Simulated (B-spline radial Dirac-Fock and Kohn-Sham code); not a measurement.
Hs 4d3/2: cross section and angular parameters

System: atomic hassium, configuration 1s2 2s2 2p6 3s2 3p6 3d10 4s2 4p6 4d10 4f14 5s2 5p6 5d10 5f14 6s2 6p6 6d6 7s2 (predicted ground configuration); threshold 1432.5 eV (orbital energy of the model). These are calculated numbers from an atomic code on a B-spline grid; the model is Dirac-Hartree-Slater photoionisation with a Latter tail; cross sections with all multipoles, angular parameters from the dipole term and its interference with E2.

```
hν (eV)  σ (kb)      β       γ      δ
   2000     134  0.154   0.132  0.172
   3100       ?      ?       ?      ?
   3320    63.5  0.902   0.005  0.012
   3870    47.7  1.036  -0.060  0.014
   3920    46.5  1.046  -0.064  0.015
   4240    39.8  1.103  -0.078  0.020
 5414.7    23.7  1.246  -0.043  0.043
   6000    18.8  1.292   0.010  0.054
   8690    7.63  1.404   0.380  0.096
 9251.7    6.49  1.415   0.466  0.102
  10000    5.29  1.426   0.582  0.111
  10500    4.64  1.432   0.658  0.116
  11800    3.38  1.442   0.856  0.129
  12000    3.23  1.444   0.886  0.130
```

**Question.** Give the values at 3100 eV.

**Answer.** σ = 71.6 kb, β = 0.831, γ = 0.044, δ = 0.015.
